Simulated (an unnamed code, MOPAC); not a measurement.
Molecule: BaF, net charge 1, singlet state. SMILES: [F][Ba+]
Coordinates optimised at B3LYP-D3(BJ)/def2-TZVP (unnamed code):
```
Ba
F 1 2.0944
```
Charge +1, spin multiplicity 1.

Wanted: vertical electron affinity to the doublet, in eV. Set-up: open shells spin-unrestricted; def2 sets with scalar-relativistic core potentials past Kr; each state is the SCF solution reached for its charge and spin; PM7 with its own dispersion and hydrogen-bond terms; LANL2DZ with its own core potentials from Na on; six Cartesian d functions in 6-31G* and its kin unless marked 5d; no spin-orbit coupling. First-principles rows: single points at B3LYP-D3(BJ) geometries (unnamed code). Semi-empirical rows: differences of heats of formation at the shared geometry for vertical values. The spin state of an ion or metal species was assumed, not searched.

```csv
species,coefficient,"E at B3LYP/6-31G* with LANL2DZ past Ar (unnamed code), Eh","E at wB97X-V/def2-TZVPD (unnamed code), Eh","heat of formation at PM7 (MOPAC), kcal/mol"
"charge 0, doublet",-1,-125.05021,-125.38647,-58.58
"charge 1, singlet",+1,-124.85931,-125.22000,71.32
```

 1 Eh = 27.2114 eV and 1 eV = 23.0605 kcal/mol.

### Question
Compute it at each level from the table.

### Answer

- B3LYP/6-31G* with LANL2DZ past Ar: the sum of coefficient times E is 0.19090 Eh, or 5.195 eV. Result: 5.19 eV.
- wB97X-V/def2-TZVPD: the sum of coefficient times E is 0.16647 Eh, or 4.530 eV. Result: 4.53 eV.
- PM7: the sum of coefficient times heat of formation is 129.90 kcal/mol, or 5.63 eV.
